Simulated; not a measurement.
Cf42+, configuration [Kr] 4d10 4f10.

Method: non-relativistic Kohn-Sham, LB94 model potential, spin-polarised, spherical densities, point nucleus; open shells are filled with parallel spins first (spin-orbit coupling, left out, can overturn this in heavy ions); relativity is left out, which matters for an element this heavy; computed with a radial shooting solver on a logarithmic mesh with Libxc functionals.

Energy parts (hartree):
kinetic: 28855.1467
electron-nucleus: -64942.1730
Hartree: 7671.0072
(The LB94 potential has no energy functional, so no total or exchange-correlation energy is given.)

Orbitals (lengths in bohr, moments of r in powers of bohr):
\begin{tabular}{lrrr}
orbital & occ. & eigenvalue (hartree) & <1/r> \\ \hline
1s down & 1 & -4278.792 & 97.48 \\
1s up & 1 & -4278.792 & 97.48 \\
2s down & 1 & -801.3805 & 23.19 \\
2s up & 1 & -801.3686 & 23.19 \\
2p down & 3 & -779.2821 & 23.25 \\
2p up & 3 & -779.2734 & 23.25 \\
3s up & 1 & -249.3621 & 9.224 \\
3s down & 1 & -249.2671 & 9.230 \\
3p up & 3 & -238.3978 & 9.197 \\
3p down & 3 & -238.3214 & 9.203 \\
3d up & 5 & -217.8987 & 9.152 \\
3d down & 5 & -217.8631 & 9.156 \\
4s up & 1 & -104.0340 & 4.359 \\
4s down & 1 & -103.7689 & 4.352 \\
4p up & 3 & -98.82908 & 4.302 \\
4p down & 3 & -98.55997 & 4.296 \\
4d up & 5 & -89.17622 & 4.191 \\
4d down & 5 & -88.89804 & 4.186 \\
4f up & 7 & -76.06027 & 4.022 \\
4f down & 3 & -75.78762 & 4.022 \\
5s up & 0 & -57.27636 & 2.451 \\
5s down & 0 & -57.17000 & 2.448 \\
5p up & 0 & -54.82718 & 2.409 \\
5p down & 0 & -54.72252 & 2.406 \\
\end{tabular}

The highest occupied level is 4f down at -2062.3 eV. The density falls to 0.001 e/bohr^3 at r = 0.95 bohr. Spin moment in Bohr magnetons: 4. The spin density at the nucleus is -1.78 e/bohr^3 (1s 0.04, 2s 0.47, 3s -11.07, 4s 8.79). Summed over all electrons, <r^2> = 3.463 bohr^2, which gives a Langevin (diamagnetic) susceptibility term of -2.74 x 10^-6 cm^3/mol.

Cost: the run behind this took 0.23 s of wall time on one thread (processor not recorded).
